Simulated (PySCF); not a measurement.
## Heavy-atom effects in `[O+]#[C-]->[Os+2]1234(<-[SH2])(<-[C-]#[O+])<-[cH]5[cH]->1[cH]->2[cH-]->3[cH]->45`, [C₇H₇O₂OsS]+

Bonds: Os1-C2, Os1-C3, Os1-C4, Os1-C5, Os1-C6, Os1-C12, Os1-C14, Os1-S16, C2-C3, C2-C6, C3-C4, C4-C5, C5-C6, C12-O13, C14-O15. C2 carries H7; C3 carries H8; C4 carries H9; C5 carries H10; C6 carries H11; S16 carries H17, H18.

Total charge +1.

[PySCF 2.14 with density-fitted X2C routines: GIAO shieldings; PBE0/pcSseg-1 (x2c-TZVPall-2c with s functions decontracted on Os), no solvent, Gaussian nuclear model, PBE0-D3(BJ)/def2-SVP geometry]

Equivalent atoms are averaged.

Isotropic shieldings, SFX2C-1e:
| atoms | σ (ppm) |
| --- | --- |
| Os1 | 3411 |
| O13/O15 | -82.5 |
| C2/C3/C4/C5/C6 | 92.8 |
| C12/C14 | -27.8 |
| H7/H8/H9/H10/H11 | 25.76 |
| H17/H18 | 28.08 |

**Question.** What does spin–orbit coupling add to each value?

**Answer.** 
| atoms | place against the nearest atom past Zn | spin change | σ, full (ppm) |
| --- | --- | --- | --- |
| Os1 | itself | +3963 | 7374 |
| O13/O15 | 2 bonds away | -1.4 | -83.9 |
| C2/C3/C4/C5/C6 | bonded | +1.4 | 94.2 |
| C12/C14 | bonded | +30.0 | 2.2 |
| H7/H8/H9/H10/H11 | 2 bonds away | -0.43 | 25.33 |
| H17/H18 | 2 bonds away | -0.15 | 27.93 |

Spin change: spin–orbit X2C less spin-free X2C; at a heavy nucleus it also holds the spin-dependent field terms, which shield all compounds of the element alike (a few ppm at F already). Among H and C the largest spin change is at C12/C14 (bonded): shielded by 30.0 ppm, so its chemical shift falls against a spin-free estimate.

**Question.** How much does spin–orbit coupling lower the total energy, and what happens to the HOMO–LUMO gap?

**Answer.** With screened-nuclear spin–orbit coupling the energy falls by 389.9 eV, nearly all of it in the cores of the heavy atoms; the gap goes from 6.02 to 5.88 eV.

Time and hardware: of two timed runs behind this (inputs of 18 atoms), the shorter took 5 min of wall time and the longer 21 min, on one thread of Arm Neoverse V1. The hosts were shared with other jobs, which can slow a run.
